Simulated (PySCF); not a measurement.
# How the method moves the adiabatic energies of losing or gaining an electron of di-tert-butyl ether

Structure: `CC(C)(C)OC(C)(C)C` (C8H18O).

All levels share the PBE0-D3(BJ)/def2-SVP structures and the GFN2-xTB thermal terms; only the single-point energies (PySCF) change. Values are adiabatic energies of losing or gaining an electron (0 K, eV).

Measured (NIST Chemistry WebBook): adiabatic ionisation energy 8.88 eV.

```jsonl
{"level": "HF/6-31+G*", "ionisation energy to the radical cation": "7.68", "time": "33 s"}
{"level": "HSE06/6-31G* (grid 1)", "ionisation energy to the radical cation": "8.33", "time": "2.2 min"}
{"level": "ωB97X-D3(BJ)/ma-def2-SVP", "ionisation energy to the radical cation": "8.85", "time": "–"}
```

Times are wall times for all single points of a level on 1 thread of Arm Neoverse V1, a shared host; the dash marks the run that also made the structures. HSE06 ran on a slower path of this set-up, which computes the density-fitting integrals anew in every SCF cycle while the other levels store them. This lengthens the times of such levels.

Hartree-Fock leaves out electron correlation, so its ionisation energies and electron affinities from energy differences come out too low, often by 1 eV or more.

The spread: 1.17 eV, from 7.68 to 8.85.

Caveats: ma-def2-SVP is a small basis, whose errors can reach tens of kJ/mol.
